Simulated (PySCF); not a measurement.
BCl2H4N, neutral, multiplicity 1. Atoms are numbered in the order given.

```xyz
8

B     -0.5491     0.2109     0.0000
H     -1.7466     0.3748     0.0000
Cl     0.0795    -0.5677     1.5552
Cl     0.0795    -0.5677    -1.5552
N      0.1314     1.6917     0.0000
H      1.1525     1.5957     0.0000
H     -0.1415     2.2171     0.8359
H     -0.1415     2.2171    -0.8359
```

Geometry: B3LYP-D3(BJ)/def2-SVP.

Computed with HF/def2-TZVP (PySCF).

ESP charges are fitted to the potential on shells at 1.4 to 2.0 van der Waals radii. Atomic charges (e):

```json
[
 {"atom": "B1", "meta-Löwdin": "0.08", "IAO": "0.11", "Mulliken": "0.16", "Löwdin": "-1.41", "ESP fit": "0.27"},
 {"atom": "H2", "meta-Löwdin": "-0.03", "IAO": "-0.04", "Mulliken": "-0.03", "Löwdin": "0.03", "ESP fit": "-0.06"},
 {"atom": "Cl3", "meta-Löwdin": "-0.27", "IAO": "-0.27", "Mulliken": "-0.30", "Löwdin": "0.34", "ESP fit": "-0.27"},
 {"atom": "Cl4", "meta-Löwdin": "-0.27", "IAO": "-0.27", "Mulliken": "-0.30", "Löwdin": "0.34", "ESP fit": "-0.27"},
 {"atom": "N5", "meta-Löwdin": "-0.32", "IAO": "-0.46", "Mulliken": "-0.42", "Löwdin": "0.10", "ESP fit": "-1.07"},
 {"atom": "H6", "meta-Löwdin": "0.27", "IAO": "0.31", "Mulliken": "0.30", "Löwdin": "0.20", "ESP fit": "0.46"},
 {"atom": "H7", "meta-Löwdin": "0.27", "IAO": "0.31", "Mulliken": "0.30", "Löwdin": "0.20", "ESP fit": "0.47"},
 {"atom": "H8", "meta-Löwdin": "0.27", "IAO": "0.31", "Mulliken": "0.30", "Löwdin": "0.20", "ESP fit": "0.47"}
]
```

### Question
Give the Mayer and Wiberg (Löwdin basis) orders of the bonds. (The exact figures need the calculation; the answer reports its results.)

### Answer

```csv
bond,Mayer,Wiberg
B1–H2,1.01,0.92
B1–Cl3,1.04,1.86
B1–Cl4,1.04,1.86
B1–N5,0.69,1.11
N5–H6,0.89,0.89
N5–H7,0.90,0.90
N5–H8,0.90,0.90
```
